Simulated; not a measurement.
Values are calculated unless marked as measured or tabulated.
Kinetic energies: the exact non-interacting value of the Kohn-Sham orbitals and orbital-free approximations, in hartree. Species: Rn [Rn]; Cu+ [Ar] 3d10; Cl13+ [He] 2s2; I2+ [Kr] 4d10 5s2 5p3; In13+ [Kr]. Code: a radial shooting solver on a logarithmic mesh with Libxc functionals. Model: non-relativistic Kohn-Sham, LDA (Slater exchange, Perdew-Wang correlation), spin-polarised, spherical densities, point nucleus. Every spin shell is full or empty, so the densities are truly spherical. Functionals are evaluated on that one density, not self-consistently.

| functional | Rn | Cu+ | Cl13+ | I2+ | In13+ |
|---|---|---|---|---|---|
| exact | 21854.7 | 1635.70 | 333.802 | 6910.06 | 5677.74 |
| Thomas-Fermi | 20872 | 1530.0 | 296.90 | 6549.8 | 5371.8 |
| TF + vW/5 | 22381 | 1693.1 | 355.19 | 7112.9 | 5852.8 |
| LC94 | 21862 | 1633.1 | 329.48 | 6913.8 | 5681.4 |
| revAPBEK | 21896 | 1638.6 | 332.08 | 6929.2 | 5695.0 |
| Perdew 92 | 21712 | 1620.8 | 329.35 | 6863.2 | 5639.5 |
| Thakkar | 21682 | 1626.0 | 330.03 | 6868.2 | 5646.2 |
| Pearson | 21679 | 1613.4 | 316.14 | 6846.9 | 5624.1 |
| DePristo-Kress | 21813 | 1631.7 | 325.52 | 6902.1 | 5672.9 |

Cost: 5 timed runs behind this took 0.06 to 0.27 s of wall time each (median 0.16 s), on one thread (processor not recorded).
